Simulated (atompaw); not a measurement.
# LDA (PW92) PAW (atompaw) dataset for selenium (Se), scalar-relativistic all-electron reference.

```
Element                 : Se
Generator               : atompaw 4.2.0.5
Type                    : PAW
Functional              : LDA (PW92)
Relativity              : scalar-relativistic
Frozen core             : [Ar]
Valence charge          : 16
Reference configuration : 3d10 4s2 4p4
Partial waves           : 4s (bound): rc 2.05 bohr; 4s channel at 0.95 Ry: rc 2.05 bohr; 4p (bound): rc 2.05 bohr; 4p channel at -0.1 Ry: rc 2.05 bohr; 3d (bound): rc 0.90 bohr; 3d channel at -2.8 Ry: rc 0.90 bohr
Local potential         : ultrasoft scheme with l = 3 at 0 Ry, radius 1.80 bohr
Core correction         : smooth core density matched at 1.20 bohr
Augmentation charge     : sinc compensation charge, radius 1.90 bohr; PAW radius 2.05 bohr; waves and projectors: modrrkj vanderbiltortho
```

(1) Does this generation succeed?

## Answers

(1) No. atompaw 4.2.0.5 stopped with "atompaw: The overlap operator has at least one negative eigenvalue!": the overlap operator built from these waves and projectors is not positive definite.

The atompaw run behind this lasted 5 s of wall time on one thread (processor not recorded).
